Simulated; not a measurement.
Here is a job for the program.
Input:
```yaml
crystal:
  periodic: [false, false, false]
  atoms:
    - {symbol: S, position_ang: [0.10558214, -0.00190789, 0.04613646]}
    - {symbol: H, position_ang: [-0.31822157, 0.99705449, -0.76565970]}
    - {symbol: H, position_ang: [-0.35082551, -0.98045104, -0.77282250]}
    - {symbol: H, position_ang: [-1.02026722, 0.01392277, 0.80029891]}
basis:
  gaussian:
    orbitals: STO-3G
hamiltonian:
  xc: pbe0
total_charge: 1
magnetization: {spin_polarized: false}
correlation: {method: ccsd_t}
```

### Question
What does this run give for the coupled-cluster correlation energy (without the perturbative part), T1 diagnostic?

### Answer

coupled-cluster correlation energy (without the perturbative part): -0.0642 Eh
T1 diagnostic: 0.009
